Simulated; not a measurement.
A set of 12 reactions (group exchange), with CCSD(T)/CBS values in kJ/mol:

```
                                                       reaction      ΔE
 `[F][Ga]([F])[I]` + `C=C(N)O` → `[OH][Ga]([F])[F]` + `C=C(N)I`    68.6
            `ClCC(Cl)CCl` + `O[SiH3]` → `O[SiH2]CCl` + `ClCCCl`   -33.0
            `C[SiH]1C=N1` + `OCC#CF` → `O[SiH]1C=N1` + `CCC#CF`  -150.6
 `C=C[NH][InH2]` + `CC(F)=[Se]` → `F[C](=[Se])[InH2]` + `C=CNC`    84.1
        `C#CBCO` + `CC[SiH2][SeH]` → `C#CB[SiH2][SeH]` + `CCCO`    40.4
  `[NH2][AlH][SiH2][TeH]` + BH₃ → `B[TeH]` + `[NH2][AlH][SiH3]`   -16.2
   `N[Si](F)([SiH3])S` + `CC=O` → `CC(=O)[SiH3]` + `N[SiH](F)S`    15.3
      `BOC[SiH](F)F` + `C[SiH2]F` → `F[SiH2]C[SiH](F)F` + `BOC`   -29.9
                `N=C(O)[SiH3]` + `BOCO` → `OCOB[SiH3]` + `N=CO`    11.7
               `S[CH2][SbH2]` + `OBO` → `O[B](O)[SbH2]` + CH₃SH   -12.0
      `[PH2][GaH2]` + `[CH3][SnH3]` → `[CH3][SnH2][GaH2]` + PH₃    -5.2
`[OH][Ga]([OH])[SeH]` + `CBr` → `[OH][Ga]([OH])[Br]` + `C[SeH]`   -31.6
```

Calculated with an electronic-structure code (gas phase, PBE0-D4/def2-TZVP geometries, no zero-point term in ΔE). CCSD(T)/CBS adds triple-zeta CCSD(T) − MP2 to the extrapolated MP2 energy (def2 sets, frozen cores). This one scheme is used for every species. DFT in def2-TZVPP. B3LYP here is the variant with VWN-RPA as its local correlation; programs differ in this. Elements past krypton have def2 core potentials. For Br, Ga, I, In, Sb, Se, Sn, Te outer-core shells are correlated without core-valence functions, which leaves a few kJ/mol of doubt a bond. Scalar relativity is left out up to krypton. Each species was taken in one conformer, which may not be the lowest. Close contacts that the SMILES don't draw, and that count in the energies: Se···B 2.28 Å in `C#CB[SiH2][SeH]`.

(1) Give the mean, mean absolute and largest difference (level minus CCSD(T)/CBS, kJ/mol) for: PBE-D4, r2SCAN-D4, PBE0-D4, ωB97X-V, B2PLYP, PBE, r2SCAN, B3LYP, MP2/def2-TZVPP, SCS-MP2/def2-TZVPP, CCSD/def2-TZVPP, HF/def2-QZVPP, SCS-MP2/def2-QZVPP, MP2/CBS(def2). (Best estimate.)

The largest T1 diagnostic in the set is 0.018, for `F[C](=[Se])[InH2]` (customary mark 0.02).

CCSD(T)/CBS is a level of theory with its own doubt, and the functionals carry their triple-zeta basis error, so these figures describe this set and don't rank the functionals.

Results:

(1) The program gave:
```csv
level,mean,mean absolute,largest
PBE-D4,-0.4,8.9,19.7
r2SCAN-D4,0.4,5.6,16.2
PBE0-D4,0.9,7.1,20.7
ωB97X-V,2.1,3.9,15.5
B2PLYP,0.5,3.1,6.3
PBE,-1.0,9.6,19.7
r2SCAN,0.2,5.8,16.7
B3LYP,1.1,5.6,15.4
MP2/def2-TZVPP,-0.7,4.3,-9.1
SCS-MP2/def2-TZVPP,-0.1,3.4,-8.0
CCSD/def2-TZVPP,0.0,2.1,-4.7
HF/def2-QZVPP,5.5,11.7,45.6
SCS-MP2/def2-QZVPP,0.3,4.0,-8.2
MP2/CBS(def2),0.1,4.4,-7.9
```

Wall-clock times of runs on species here (4 to 12 atoms): PBE-D4/def2-TZVPP single point (48 runs), 0.4 to 4.6 s each on 2 to 4 threads, plus one NVIDIA H100 GPU for one of the runs; wB97X-V/def2-TZVPP single point (48 runs), 0.9 to 15 s each on 2 to 4 threads, plus one NVIDIA H100 GPU for one of the runs; CCSD(T)/def2-QZVPP single point (7 runs), 4.6 s to 9.2 min each on 2 to 4 threads, plus one NVIDIA H100 GPU for 2 of the runs; PBE0-D4/def2-TZVP vibrational analysis (42 runs), 3.5 s to 4.2 min each on 2 to 4 threads, plus one NVIDIA H100 GPU for 2 of the runs. They ran on various AMD EPYC, Arm Neoverse and Intel Xeon processors (where recorded). Some hosts and some GPUs were shared, and the program was a development build.
